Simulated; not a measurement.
**Ligand exchange: GaH2Br + C4H4ClN → GaH2Cl + C4H4BrN**

Species: GaH2Br `[GaH2][Br]`, singlet; C4H4ClN `Clc1ccc[nH]1`, singlet; GaH2Cl `[Cl][GaH2]`, singlet; C4H4BrN `Brc1ccc[nH]1`, singlet. The partners trade Br for Cl: Ga–Br and C–Cl bonds give way to Ga–Cl and C–Br.

Shapes, held fixed at every level: PBE0-D4/def2-TZVP. Programs: an electronic-structure code. The zero-point and thermal change to 298 K, harmonic and unscaled (PBE0-D4/def2-TZVP), is -0.4 kJ/mol.

```
              level                    kind  ΔH(298 K) (kJ/mol)  less CCSD(T)/def2-TZVPP core time (sum over the molecules)
      HF/def2-TZVPP            Hartree–Fock                +9.1                     +7.2                                  –
   SPW92/def2-TZVPP                     LDA                +9.7                     +7.8                               10 s
BHLYP-D4/def2-TZVPP           global hybrid                +6.9                     +5.0                               28 s
 PBE0-D4/def2-TZVPP           global hybrid                +8.0                     +6.1                               29 s
 wB97M-V/def2-TZVPP  range-separated hybrid                +5.7                     +3.8                               92 s
     MP2/def2-TZVPP     perturbation theory                -0.6                     -2.5                                  –
   CCSD(T)/def2-SVP   coupled cluster or CI                +5.6                     +3.7                               48 s
 CCSD(T)/def2-TZVPP   coupled cluster or CI                +1.9                      0.0                             19 min
```

The highest level, CCSD(T)/def2-TZVPP, gives ΔH(298 K) = +1.9 kJ/mol; the levels span -0.6 to +9.7. That is about zero within the method's error. They disagree on the sign: 7 of 8 are positive. The column of differences is taken from that level and isn't an error. No measured value is set beside it here. Relativity is left out for Br, Ga unless named. Correlated rows may include outer-core shells of Br, Ga, which these sets cover unevenly. Core time is wall time times threads, on shared x86 and Arm servers, and rough.

Time and hardware: 28 timed runs behind this (inputs of 4 to 10 atoms) needed 0.3 s to 3.1 min of wall time each (median 3 s), on 2 to 4 threads of Arm Neoverse V2 (where recorded). Of these: PBE0-D4/def2-TZVPP single point (4 runs), 0.6 to 3.8 s each; BHLYP-D4/def2-TZVPP single point (4 runs), 0.6 to 3.7 s each; CCSD(T)/def2-SVP single point (4 runs), 0.35 to 6.5 s each; wB97M-V/def2-TZVPP single point (4 runs), 2.2 to 13 s each; CCSD(T)/def2-TZVPP single point (4 runs), 1.4 s to 3.1 min each; PBE0-D4/def2-TZVP vibrational analysis (4 runs), 6 s to 2.9 min each. This isn't a like-for-like benchmark. Some hosts were shared, so the times are rough. The program was a development build.
